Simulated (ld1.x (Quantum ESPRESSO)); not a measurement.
## Logarithmic derivatives: thallium, ultrasoft

Tl (Z = 81), ultrasoft, made with ld1.x (Quantum ESPRESSO) 7.5 (PBE, fully relativistic). Core [Xe] 4f14, reference 5d10 6s2 6p1. Waves: 6s (bound): rcut 1.90, rcutus 2.30 bohr; 6s channel at -0.35 Ry: rcut 1.90, rcutus 2.30 bohr; 6p (bound): rcut 2.55, rcutus 2.90 bohr; 6p channel at 2.35 Ry: rcut 2.55, rcutus 2.90 bohr; 5d (bound): rcut 1.75, rcutus 1.95 bohr; 5d channel at -0.2 Ry: rcut 1.75, rcutus 1.95 bohr. Local part: all-electron potential smoothed inside 1.50 bohr (lloc = -2). Core correction: Bessel-smoothed model core inside 1.10 bohr. Augmentation charge: built from norm-conserving waves at rcut, not smoothed further.

Open shells are filled in proportion to 2j + 1 (rel_dist='average').

The phase is arctan(r·u′/u) with u = r·R(r), unwrapped; energies in Ry, scanned from -3 to 5 Ry. A pole is an energy at which the radial function vanishes at the test radius. The pseudo phase is shifted by a multiple of π to meet the all-electron one at the reference energy, and phase errors are pseudo minus all-electron; the curves can meet again beyond the range given. Levels narrower than the energy grid can be missing from the lists of poles.

```tsv
channel	radius (bohr)	reference energy (Ry)	poles, all-electron	poles, pseudo	unbroken range about the reference energy with phases within 0.05 rad	phase error 1 Ry above the reference energy (rad)
s	3.16	-0.70	-0.09	-0.09	below 2.3	-0.000
p1/2	3.16	-0.23	0.83	1.25	below 0.7	+0.053
p3/2	3.16	-0.16	1.25	0.39, 1.84	below 0.1	-2.967
d3/2	3.16	-1.23	-1.18, 3.08	-1.18, 4.20	below 0.2	+0.018
d5/2	3.16	-1.07	-1.00, 3.21	-1.00, 2.83	below 0.9	-0.000
```

A Bessel basis up to 400 Ry misses an occupied level by 0.10 Ry, so cutoffs and ghosts were not judged. Its overlap operator is not positive definite in a basis up to 400 Ry (lowest eigenvalue p1/2 -0.22), so the file is unfit for use: the generalised eigenproblem breaks down once the basis is large enough, and its test numbers describe a broken file.

Phases in the s channel:

```csv
E (Ry),all-electron,pseudo
-3.00,1.356,1.355
-2.76,1.341,1.341
-2.52,1.324,1.324
-2.28,1.301,1.301
-2.04,1.270,1.270
-1.80,1.226,1.226
-1.56,1.153,1.153
-1.32,1.012,1.012
-1.08,0.631,0.630
-0.84,-0.504,-0.504
-0.60,-1.230,-1.230
-0.36,-1.456,-1.456
-0.12,-1.562,-1.562
0.12,-1.628,-1.628
0.36,-1.678,-1.679
0.60,-1.723,-1.722
0.84,-1.769,-1.768
1.08,-1.821,-1.820
1.32,-1.889,-1.887
1.56,-1.985,-1.981
1.80,-2.143,-2.134
2.04,-2.442,-2.420
2.28,-3.030,-2.980
2.52,-3.724,-3.677
2.76,-4.123,-4.095
3.00,-4.322,-4.304
3.24,-4.434,-4.421
3.48,-4.505,-4.495
3.72,-4.555,-4.547
3.96,-4.592,-4.585
4.20,-4.621,-4.614
4.44,-4.644,-4.638
4.68,-4.664,-4.658
4.92,-4.681,-4.676
```

The run behind this took 2.4 s of wall time on one thread (processor not recorded).
